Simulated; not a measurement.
A nudged elastic band was laid between two geometries of CH$_{5}$ClMgO (9 atoms, charge 0, multiplicity 1).

The calculation used an electronic-structure code, UKS PBE-D4/def2-SVP.

| Quantity | Value |
| --- | --- |
| movable images | 9 |
| climbing image | yes |
| spring | 5.0 eV/Å² |
| optimiser | quadratic models (default) |
| start path | through a guess of the saddle point |
| force threshold | 0.05 eV/Å |
| iteration limit | 60 |
| end points | relaxed |

Initial state:

```xyz
9
Properties=species:S:1:pos:R:3
Mg -0.259 -0.402 -0.443
C 1.750 0.201 -0.384
Cl -2.103 -1.357 -1.423
H -1.843 0.850 1.606
O -1.596 0.043 1.119
H 2.445 -0.638 -0.603
H 2.030 0.601 0.615
H 1.971 0.998 -1.127
H -2.396 -0.297 0.641
```

Final state:

```xyz
9
Properties=species:S:1:pos:R:3
Mg -1.113 -0.592 -0.474
C 1.254 0.378 0.075
Cl -0.783 -1.700 -2.371
H 0.475 0.527 0.855
O -1.802 0.168 1.025
H 1.375 -0.684 -0.227
H 2.218 0.698 0.512
H 1.059 1.006 -0.818
H -2.684 0.199 1.422
```

**Question.** Which bonds break or form, and what moves?

**Answer.** Bonds broken: Mg1–C2, H4–O5. Bonds formed: C2–H4.

**Question.** What energy profile does the band end with?

**Answer.** It converged. The highest image is number 6 of 0 to 10, 41.7 kJ/mol above the first end and 94.0 kJ/mol above the last; the last end lies 52.4 kJ/mol below the first. A vibrational analysis at the climbing image gives 2 clearly imaginary modes (865i, 151i cm⁻¹): a point of higher order, so a lower path passes nearby. The orbitals were unrestricted but ended closed-shell.

```csv
image,path coordinate (Å),energy (kJ/mol),Mg1–C2 (Å),H4–O5 (Å),C2–H4 (Å)
0,0.00,0.0,2.10,0.97,4.16
1,0.63,1.0,2.10,0.97,3.96
2,1.25,3.8,2.10,0.97,3.53
3,1.88,7.5,2.11,0.98,3.06
4,2.51,13.9,2.12,0.98,2.57
5,3.13,23.7,2.15,1.00,2.09
6,3.76,41.7,2.24,1.16,1.55
7,4.32,-13.5,2.48,1.65,1.17
8,4.87,-42.2,2.71,1.93,1.12
9,5.42,-51.0,2.67,2.15,1.12
10,5.98,-52.4,2.62,2.31,1.11
```

**Question.** What is the geometry of the highest image?

**Answer.** 
```xyz
9
Properties=species:S:1:pos:R:3
Mg -0.793 -0.631 -0.763
C 1.107 0.292 -0.028
Cl -1.551 -1.769 -2.515
H -0.205 0.355 0.789
O -1.326 0.107 0.952
H 1.779 -0.595 -0.061
H 1.481 0.891 0.831
H 1.338 0.917 -0.920
H -1.830 0.434 1.715
```

The run took 4.6 min on 2 threads of Intel(R) Xeon(R) CPU @ 2.60GHz (Ice Lake) (shared host), peak memory 0.17 GiB.
